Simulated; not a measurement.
Species: Pr3+. Configuration: [Kr] 4d10 4f2 5s2 5p5 5f1 (not the ground configuration).

All-electron calculation, scalar-relativistic Kohn-Sham, PBE, spin-unpolarised, spherical densities, finite nucleus; Fermi nuclear charge, rms radius 4.8919 fm. Program: a radial shooting solver on a logarithmic mesh with Libxc functionals.

Energy parts (hartree):
| part | energy |
|---|---|
| total | -9234.0278 |
| kinetic | 9806.6062 |
| electron-nucleus | -22326.7155 |
| Hartree | 3500.5202 |
| exchange-correlation | -214.4387 |

Orbitals (lengths in bohr, moments of r in powers of bohr; <r^-3> diverges for s and p1/2):
orbital  occ.  eigenvalue (hartree)  <r^-3>   <1/r>
1s          2             -1537.965       -   64.68
2s          2             -248.6057       -   14.93
2p          6             -222.6031    8481   14.11
3s          2             -54.75441       -   5.431
3p          6             -46.51734    1713   5.137
3d         10             -34.94986   234.3   4.874
4s          2             -11.99797       -   2.271
4p          6              -9.30076   371.7   2.094
4d         10              -5.43921   42.00   1.832
5s          2              -2.64121       -  0.9143
5p          5              -1.93980   59.59  0.7964
4f          2              -1.35167   5.093   1.309
5d          0              -1.04187   4.593  0.5902
6s          0              -0.87960       -  0.3995
5f          1              -0.42933  0.2959  0.2981

The highest occupied level is 5f at -11.683 eV. The configuration is held as typed, so some empty levels lie below it. The electron density at the nucleus is 4.336e+05 e/bohr^3 (large components only). The density falls to 0.001 e/bohr^3 at r = 4.52 bohr.

Time and hardware: the run behind this took 0.16 s (wall time) on one thread (processor not recorded).
